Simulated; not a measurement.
The numbers below are computed, except where a source is named.
Md LI, configuration [Kr] 4d10 4f5 (the NIST ground configuration).

Level of theory: scalar-relativistic Kohn-Sham, LB94 model potential, spin-polarised, spherical densities, finite nucleus; open shells are filled with parallel spins first (spin-orbit coupling, left out, can overturn this in heavy ions); Fermi nuclear charge, rms radius 5.89 fm (estimated from 0.836 A^(1/3) + 0.57 fm) (a radial shooting solver on a logarithmic mesh with Libxc functionals).

Energy parts (eV):
| part | energy |
|---|---|
| kinetic | 1146669.24 |
| electron-nucleus | -2265261.20 |
| Hartree | 207335.14 |
(The LB94 potential has no energy functional, so no total or exchange-correlation energy is given.)

Orbitals (lengths in bohr, moments of r in powers of bohr; <r^-3> diverges for s and p1/2):
\begin{tabular}{lrrrrr}
orbital & occ. & eigenvalue (eV) & <r^4> & <r^-3> & <1/r> \\ \hline
1s down & 1 & -149009.2 & 1.163e-07 & - & 146.9 \\
1s up & 1 & -149009.2 & 1.163e-07 & - & 146.9 \\
2s down & 1 & -30829.98 & 0.00001513 & - & 34.71 \\
2s up & 1 & -30829.67 & 0.00001513 & - & 34.71 \\
2p down & 3 & -25137.78 & 0.00001534 & 71910 & 27.32 \\
2p up & 3 & -25137.50 & 0.00001534 & 71910 & 27.32 \\
3s up & 1 & -9722.012 & 0.0005212 & - & 12.71 \\
3s down & 1 & -9720.976 & 0.0005199 & - & 12.72 \\
3p up & 3 & -8169.207 & 0.0006657 & 18320 & 10.68 \\
3p down & 3 & -8167.327 & 0.0006634 & 18350 & 10.69 \\
3d up & 5 & -7023.238 & 0.0005155 & 1851 & 9.787 \\
3d down & 5 & -7022.112 & 0.0005133 & 1853 & 9.793 \\
4s up & 1 & -4120.993 & 0.008701 & - & 5.820 \\
4s down & 1 & -4108.479 & 0.008728 & - & 5.814 \\
4p up & 3 & -3585.671 & 0.01190 & 5682 & 5.045 \\
4p down & 3 & -3574.137 & 0.01195 & 5659 & 5.037 \\
4d up & 5 & -3138.244 & 0.01301 & 558.0 & 4.631 \\
4d down & 5 & -3126.883 & 0.01309 & 555.8 & 4.623 \\
4f up & 5 & -2729.598 & 0.01011 & 138.1 & 4.353 \\
4f down & 0 & -2718.463 & 0.01016 & 138.4 & 4.354 \\
\end{tabular}

The highest occupied level is 4f up at -2729.6 eV. Summed over all electrons, <r^2> = 2.406 bohr^2, which gives a Langevin (diamagnetic) susceptibility term of -1.91 x 10^-6 cm^3/mol. The spin density at the nucleus is -59.1 e/bohr^3 (1s 0.5, 2s 17.9, 3s -229.9, 4s 152.4). The density falls to 0.001 e/bohr^3 at r = 0.85 bohr.

Time and hardware: the calculation behind this took 0.25 s (wall time) on one thread (processor not recorded).
